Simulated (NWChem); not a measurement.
Molecule: BH$_{3}$OF$_{2}$; SMILES of its parts FBF.O

```xyz
7

B     -0.4761     0.3079     0.0000
H     -1.6927     0.2519     0.0000
F      0.1539     0.7002     1.1519
F      0.1539     0.7002    -1.1519
O      0.0105    -1.4351     0.0000
H      0.6097    -1.4568     0.7769
H      0.6097    -1.4568    -0.7769
```
Atoms are numbered in this order, from 1.

The geometry was optimised at PBE-D3(BJ)/def2-SVP.

Symmetry labels are those of Cs in the frame above (b1 and b2, or b-type labels, depend on it). States above −ε(HOMO) = 7.8 eV lie in this functional's continuum and hang on the basis.

**Question.** List the 6 lowest vertical singlet excitations from PBE/6-31+G* (spherical d), full TDDFT (NWChem).

**Answer.** 
```json
[
 {"state": "S1", "energy (eV)": "6.54", "oscillator strength": "0.058", "symmetry": "a'", "leading excitation (squared amplitude)": "HOMO → LUMO (0.99)"},
 {"state": "S2", "energy (eV)": "7.70", "oscillator strength": "0.005", "symmetry": "a\"", "leading excitation (squared amplitude)": "HOMO−1 → LUMO (1.00)"},
 {"state": "S3", "energy (eV)": "7.96", "oscillator strength": "0.043", "symmetry": "a'", "leading excitation (squared amplitude)": "HOMO−2 → LUMO (0.99)"},
 {"state": "S4", "energy (eV)": "8.22", "oscillator strength": "0.009", "symmetry": "a\"", "leading excitation (squared amplitude)": "HOMO−3 → LUMO (0.62)"},
 {"state": "S5", "energy (eV)": "8.27", "oscillator strength": "0.037", "symmetry": "a\"", "leading excitation (squared amplitude)": "HOMO → LUMO+1 (0.62)"},
 {"state": "S6", "energy (eV)": "8.49", "oscillator strength": "0.073", "symmetry": "a'", "leading excitation (squared amplitude)": "HOMO → LUMO+2 (0.94)"}
]
```
